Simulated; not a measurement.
`CCOBF` + `[OH][AlH][SH]` → `[OH][AlH][S]BF` + ethanol  (ligand exchange at a B–O bond)

Isolated molecules relaxed with PBE0-D4/def2-TZVP; ΔE leaves out vibrations. CCSD(T)/CBS is the MP2 limit (def2-TZVPP, def2-QZVPP) plus CCSD(T) − MP2 in def2-TZVPP, frozen cores. Functionals use def2-TZVPP. HSE06 is defined as in plane-wave codes. Each species was taken in one conformer, which may not be the lowest. Close contacts that the SMILES don't draw, and that count in the energies: F···Al 2.04 Å in `[OH][AlH][S]BF`.

`CCOBF`:

Z-matrix (Å, degrees):
```
C
C 1 1.508
H 1 1.092 2 110.9
H 1 1.093 2 110.1 3 -119.8
H 1 1.091 2 110.6 3 120.3
O 2 1.421 1 110.3 3 -63.4
H 2 1.093 1 110.7 3 178.4
H 2 1.095 1 110.9 3 58.6
B 6 1.338 2 121.8 1 112.9
F 9 1.326 6 117.7 2 -178.9
H 9 1.199 6 123.1 2 1.1
```

`[OH][AlH][SH]`:

Z-matrix (Å, degrees):
```
Al
S 1 2.186
O 1 1.690 2 122.3
H 1 1.569 2 119.3 3 -179.9
H 2 1.344 1 94.2 3 -0.1
H 3 0.955 1 126.2 2 0.1
```

`[OH][AlH][S]BF`:

Cartesian coordinates in Å:
```
O 1.909 0.394 -0.838
Al 0.415 0.883 -0.220
S -1.455 -0.158 -1.004
B -1.237 -0.891 0.567
F -0.095 -0.426 1.253
H 2.055 -0.388 -1.365
H 0.285 2.290 0.456
H -1.877 -1.702 1.151
```

`CCO`:

Z-matrix (Å, degrees):
```
C
C 1 1.513
H 1 1.092 2 110.6
H 1 1.093 2 110.8 3 120.4
H 1 1.095 2 111.1 3 -120.1
O 2 1.413 1 112.9 3 56.8
H 2 1.099 1 110.2 3 -178.8
H 2 1.093 1 110.3 3 -60.9
H 6 0.961 2 108.2 1 58.8
```

```
          level  ΔE (kcal/mol)  difference from CCSD(T)/CBS
      r2SCAN-D4           14.8                          0.0
         B97M-V           16.0                          1.2
        PBE0-D4           14.7                         -0.1
     r2SCANh-D4           15.0                          0.2
     r2SCAN0-D4           15.3                          0.5
       HSE06-D4           14.8                          0.0
       BHLYP-D4           18.5                          3.7
        ωB97X-V           15.8                          1.0
           BLYP           18.8                          4.0
        r2SCAN0           15.4                          0.6
          BHLYP           19.4                          4.6
        LC-ωPBE           15.6                          0.8
    HF/def2-SVP           22.3                          7.5
  CCSD/def2-SVP           17.4                          2.6
CCSD/def2-TZVPP           16.9                          2.1
  HF/def2-QZVPP           22.5                          7.7
    CCSD(T)/CBS           14.8                            0
```

Largest T1 diagnostic among the species: 0.014.

The D4 term adds −1.0 kcal/mol with B3LYP and −0.5 kcal/mol with PBE0; it sums over pairs of atoms, weighted by their polarisabilities, and B3LYP, whose exchange is more repulsive, gets the larger term. In def2-TZVPP, CCSD(T) changes the Hartree–Fock value by −6.9 kcal/mol (the triples alone add −1.2 kcal/mol) and MP2 changes it by −7.9 kcal/mol.

B3LYP here is the variant with VWN-RPA as its local correlation; programs differ in this.

CCSD(T)/CBS has its own doubt, a few kJ/mol and more with outer-core shells, so smaller differences from it don't rank the levels.

Wall-clock times of runs on species here (6 to 11 atoms): PBE0-D4/def2-TZVPP single point (4 runs), 1.9 to 4.5 s each; CCSD(T)/def2-SVP single point (4 runs), 0.7 to 4.8 s each; r2SCANh-D4/def2-TZVPP single point (4 runs), 3.4 to 8.5 s each; wB97X-V/def2-TZVPP single point (4 runs), 5.5 to 12 s each; MP2/def2-QZVPP single point (4 runs), 7.5 to 28 s each; PBE0-D4/def2-TZVP vibrational analysis (4 runs), 43 s to 2.9 min each. They ran on 2 to 4 threads of Arm Neoverse V1 (where recorded). Some hosts were shared with other jobs. The program was a development build.
